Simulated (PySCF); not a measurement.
C₅H₈O₂S.
Numbering: `[CH2:1]=[CH:2]/[CH:3]=[CH:4]/[S:5]([CH3:6])(=[O:7])=[O:8]` (hydrogens: H9, H10 on C1; H11 on C2; H12 on C3; H13 on C4; H14, H15, H16 on C6)

The same species was optimised twice, with GFN2-xTB and with PBE0-D3(BJ)/def2-SVP (PySCF), and the same property calculations (PySCF, gas phase) were run on both structures.

```csv
coordinate,GFN2-xTB,PBE0-D3(BJ)/def2-SVP,change
S5–C6 (Å),1.818,1.784,-0.034
S5=O7 (Å),1.438,1.462,+0.024
S5=O8 (Å),1.438,1.460,+0.022
C4–S5 (Å),1.785,1.767,-0.018
C3=C4 (Å),1.327,1.340,+0.013
C1=C2 (Å),1.329,1.341,+0.012
C2–C3 (Å),1.445,1.450,+0.005
O7–S5–O8 (°),118.3,121.0,+2.7
C4–S5–O8 (°),108.9,107.5,-1.4
C4–S5–C6 (°),103.1,104.2,+1.1
C6–S5–O8 (°),108.2,107.2,-1.0
C6–S5–O7 (°),108.4,107.5,-0.9
C4–S5–O7 (°),109.0,108.2,-0.8
C2–C3–C4 (°),125.3,124.7,-0.6
C1–C2–C3 (°),122.8,122.9,+0.1
C1–C2–C3–C4 (°),-179,-179,0
C3–C4–S5–C6 (°),109,115,+6
```

Rotational constants: A = 4128, B = 839.0, C = 832.4 MHz (GFN2-xTB) against A = 4147, B = 838.7, C = 826.9 MHz (PBE0-D3(BJ)/def2-SVP). Point groups within 0.08 Å: C1 and C1.

On the GFN2-xTB structure: HOMO (eV) -7.69 [PBE0/pcSseg-1]; LUMO (eV) -1.88 [PBE0/pcSseg-1]; dipole (D) 5.08 [PBE0/pcSseg-1]; GIAO shielding of C1 (ppm) 49.9 [PBE0/pcSseg-1]; GIAO shielding of C2 (ppm) 46.2 [PBE0/pcSseg-1]; GIAO shielding of C3 (ppm) 36.7 [PBE0/pcSseg-1]; GIAO shielding of C4 (ppm) 45.9 [PBE0/pcSseg-1]; GIAO shielding of S5 (ppm) 216.4 [PBE0/pcSseg-1]; GIAO shielding of C6 (ppm) 137.1 [PBE0/pcSseg-1]; GIAO shielding of O7/O8 (mean) (ppm) 131.4 [PBE0/pcSseg-1].

Q: What do these properties become on the PBE0-D3(BJ)/def2-SVP structure?

A: 
| property | level | on GFN2-xTB | on PBE0-D3(BJ)/def2-SVP | change |
| --- | --- | --- | --- | --- |
| HOMO (eV) | PBE0/pcSseg-1 | -7.69 | -7.61 | +0.08 |
| LUMO (eV) | PBE0/pcSseg-1 | -1.88 | -1.93 | -0.05 |
| dipole (D) | PBE0/pcSseg-1 | 5.08 | 4.94 | -0.14 |
| energy, GFN2-xTB geometry as zero (kcal/mol) | PBE0/pcSseg-1 | 0.0 | -2.3 | -2.3 |
| GIAO shielding of C1 (ppm) | PBE0/pcSseg-1 | 49.9 | 46.5 | -3.4 |
| GIAO shielding of C2 (ppm) | PBE0/pcSseg-1 | 46.2 | 43.5 | -2.7 |
| GIAO shielding of C3 (ppm) | PBE0/pcSseg-1 | 36.7 | 33.7 | -3.0 |
| GIAO shielding of C4 (ppm) | PBE0/pcSseg-1 | 45.9 | 45.8 | -0.1 |
| GIAO shielding of S5 (ppm) | PBE0/pcSseg-1 | 216.4 | 208.4 | -8.0 |
| GIAO shielding of C6 (ppm) | PBE0/pcSseg-1 | 137.1 | 137.6 | +0.5 |
| GIAO shielding of O7/O8 (mean) (ppm) | PBE0/pcSseg-1 | 131.4 | 122.7 | -8.7 |

The heavy atoms differ by 0.070 Å rms after alignment. Among bonds between heavy atoms S5–C6 changes most (-0.034 Å). Changes are differences of the printed values. Neither structure is proved a minimum here.

The values belong to the conformer `[CH2:1]=[CH:2]/[CH:3]=[CH:4]/[S:5]([CH3:6])(=[O:7])=[O:8]`: C1–C2–C3–C4 -179°, C3–C4–S5–C6 115°.

Wall time of the runs with 16 atoms in the input: PBE0/pcSseg-1 NMR shielding (2 runs), 24 to 27 s each; PBE0-D3(BJ)/def2-SVP geometry optimisation, 1.8 min. They ran on one thread (processor not recorded). Each time covers all that its run computed.
